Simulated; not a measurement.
Th44+, configuration [Kr] 4d10.

Calculated with a radial shooting solver on a logarithmic mesh with Libxc functionals: Dirac Kohn-Sham, BLYP, spin-unpolarised, spherical densities, finite nucleus; Fermi nuclear charge, rms radius 5.7848 fm.

Energy parts (hartree):
total: -25300.7800
kinetic: 30841.4424
electron-nucleus: -61570.8406
Hartree: 5808.6879
exchange-correlation: -380.0697

Orbitals (lengths in bohr, moments of r in powers of bohr; <r^-3> diverges for s and p1/2; r(90%) holds 90 % of the orbital's charge):
orbital  occ.  eigenvalue (hartree)  <r^-3>  r(90%)       <r^4>      <r^2>  small-component weight
1s1/2       2             -4102.487       -  0.0261   2.205e-07  0.0002787                1.21e-01
2s1/2       2             -818.8012       -  0.0924  0.00003025   0.004121                2.84e-02
2p1/2       2             -792.2542       -  0.0801  0.00001738   0.002850                2.85e-02
2p3/2       4             -666.1118   32620  0.0933  0.00003171   0.004018                2.43e-02
3s1/2       2             -258.4701       -   0.223    0.001045    0.02630                9.83e-03
3p1/2       2             -246.4366       -   0.215   0.0008862    0.02365                9.78e-03
3p3/2       4             -217.1070    8166   0.238    0.001354    0.02953                8.59e-03
3d3/2       4             -197.8641    1443   0.214   0.0008560    0.02219                8.43e-03
3d5/2       6             -191.8387    1126   0.220   0.0009662    0.02375                8.13e-03
4s1/2       2             -111.2864       -   0.443     0.01687     0.1097                4.06e-03
4p1/2       2             -105.9075       -   0.443     0.01658     0.1078                3.98e-03
4p3/2       4             -96.89750    2585   0.480     0.02304     0.1276                3.58e-03
4d3/2       4             -88.40740   449.2   0.474     0.02147     0.1207                3.41e-03
4d5/2       6             -86.59076   345.2   0.484     0.02339     0.1262                3.32e-03

The highest occupied level is 4d5/2 at -2356.3 eV. For comparison, the ionisation energy in NIST's Atomic Spectra Database is 2390 eV (theoretical). In exact Kohn-Sham theory the highest level is minus the ionisation energy, but local and semilocal functionals leave it too shallow, through self-interaction and a potential that decays too fast; potentials with the right tail come closer. The electron density at the nucleus is 5.214e+06 e/bohr^3. The density falls to 0.001 e/bohr^3 at r = 0.94 bohr.

Run time: the calculation behind this took 0.1 s of wall time on one thread (processor not recorded).
